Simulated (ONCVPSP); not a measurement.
# praseodymium: ONCV pseudisation with BLYP, fully relativistic reference atom.

ONCVPSP 4.0.1 input, shortened (lines: element, Z, core and valence counts, functional; n l f; lmax; l rc ep ncon nbas qcut; lloc lpopt rc5 dvloc0; l nproj debl; icmod fcfact rcfact), BLYP, fully relativistic:

```
  Pr 59.00    9    4  -106131      upf
    1    0    2.00
    2    0    2.00
    2    1    6.00
    3    0    2.00
    3    1    6.00
    3    2   10.00
    4    0    2.00
    4    1    6.00
    4    2   10.00
    4    3    3.00
    5    0    2.00
    5    1    6.00
    6    0    2.00
    3
    0    2.75    0.00    4    8    4.80
    1    2.45    0.00    4    7    4.70
    2    2.50    0.13    4    9    3.50
    3    0.95    0.00    3    7   20.20
    4    5    0.80    1.00
    0    2    1.10
    1    2    1.40
    2    2    3.00
    3    2    2.20
    2    0.30    0.85
```

Open shells are filled in proportion to 2j + 1.

In the d channel the program set the typed energies aside and used 0.050, 3.050 Ha (j = l + 1/2; the other j can differ).

All-electron outer shells of the reference configuration (BLYP, scalar-relativistic, ld1.x):

```tsv
shell	level (eV)	outermost node (bohr)	outermost maximum (bohr)
5s	-38.79	0.74	1.35
5p	-21.21	0.79	1.53
6s	-3.32	1.81	3.80
4f	-1.03	–	0.69
```

Task: Estimate the cutoffs (Ha) at which the residual kinetic energy of the hardest occupied pseudo-wave falls to 1 and 0.1 mHa per electron.

Result: 151 Ha and 417 Ha.

Task: Does the potential have ghost states?

Result: Ghosts flagged at negative energy: s at -391.8 eV, p3/2 at -142.7 eV, p1/2 at -122.5 eV (a further GHOST(-) flag falls on a real empty level of the atom); GHOST(+) flagged for d5/2 at 109.7 eV, d3/2 at 120.1 eV. A true bound ghost makes a file unfit for plane-wave use.

Task: Which valence shell sets the plane-wave cutoff?

Result: 4f: 151 Ha for 1 mHa per electron, against 6 Ha for 5s.

Tests left out (the all-electron energies of this program are off by 10 to 40 meV for near-neutral 4f atoms).

Time and hardware: the ONCVPSP run behind this needed 6.5 s (wall time) on one thread (processor not recorded).
